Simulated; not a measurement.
Species: Mt0.875+. Configuration: [Rn] 5f14 6d7 7s1.125 (fractional occupations, a model configuration).

All-electron calculation, Dirac Kohn-Sham, PBE, spin-unpolarised, spherical densities, point nucleus; open shells are shared between the two j in proportion to 2j + 1. Program: a radial shooting solver on a logarithmic mesh with Libxc functionals.

Energy parts (hartree):
total: -44067.3778
kinetic: 62242.5967
electron-nucleus: -121455.1022
Hartree: 15812.1603
exchange-correlation: -667.0326

Orbitals (lengths in bohr, moments of r in powers of bohr):
orbital,occ.,eigenvalue (hartree),<r^4>,<1/r>
1s1/2,2,-6576.055,7.271e-08,178.2
2s1/2,2,-1318.673,8.913e-06,47.15
2p1/2,2,-1276.102,4.789e-06,46.77
2p3/2,4,-932.9564,0.00001329,27.82
3s1/2,2,-350.3217,0.0003210,16.53
3p1/2,2,-331.4521,0.0002637,16.35
3p3/2,4,-248.9606,0.0005506,11.29
3d3/2,4,-222.1108,0.0003333,11.20
3d5/2,6,-207.6106,0.0004028,10.41
4s1/2,2,-98.45703,0.006083,7.020
4p1/2,2,-89.65406,0.005960,6.874
4p3/2,4,-66.41763,0.01126,5.157
4d3/2,4,-53.47381,0.01079,4.989
4d5/2,6,-49.63443,0.01260,4.710
4f5/2,6,-32.61711,0.01060,4.491
4f7/2,8,-31.50109,0.01140,4.387
5s1/2,2,-24.84927,0.09080,3.220
5p1/2,2,-21.05707,0.1014,3.093
5p3/2,4,-14.56904,0.1921,2.428
5d3/2,4,-9.25926,0.2640,2.220
5d5/2,6,-8.33224,0.3127,2.105
6s1/2,2,-4.39092,1.750,1.397
6p1/2,2,-3.11064,2.485,1.273
5f5/2,6,-2.17687,0.8337,1.700
5f7/2,8,-1.99653,0.9316,1.654
6p3/2,4,-1.87603,5.813,0.9841
7s1/2,1.125,-0.54564,83.34,0.4977
6d3/2,2.8,-0.53103,27.20,0.7034
6d5/2,4.2,-0.44622,38.17,0.6485

The highest occupied level is 6d5/2 at -12.142 eV. The density falls to 0.001 e/bohr^3 at r = 4.25 bohr.

Run time: the calculation behind this took 0.25 s of wall time on one thread (processor not recorded).
